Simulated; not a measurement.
Species: Si29H30(Br)6 nanodot, groups spread as far apart as possible, charge 0, multiplicity 1, gas phase. Level: PBE0-D3(BJ)/def2-SVP // PBE-D3(BJ)/def2-SVP.  1 Ha = 27.2114 eV.

| state (all at the geometry of the parent) | total energy (Ha) |
|---|---|
| parent, N electrons | -23849.47062 |
| N − 1 electrons | -23849.17046 |
| N + 1 electrons | -23849.53226 |

Problem. Work out the vertical ionisation energy, the vertical electron affinity, and from them the chemical potential μ = −(IE + EA)/2, the hardness η = IE − EA and the electrophilicity μ²/(2η).

Solution. IE = E(N − 1) − E(N) = 0.30016 Ha = 8.17 eV. EA = E(N) − E(N + 1) = 0.06164 Ha = 1.68 eV. Both are measured against an electron at rest far away. Fundamental gap IE − EA = 6.49 eV. The basis has no diffuse functions, which puts the anion too high, so the affinity is too small and the gap too large. μ = −(8.17 + 1.68)/2 = -4.92 eV. η = 6.49 eV. μ²/(2η) = 1.86 eV.
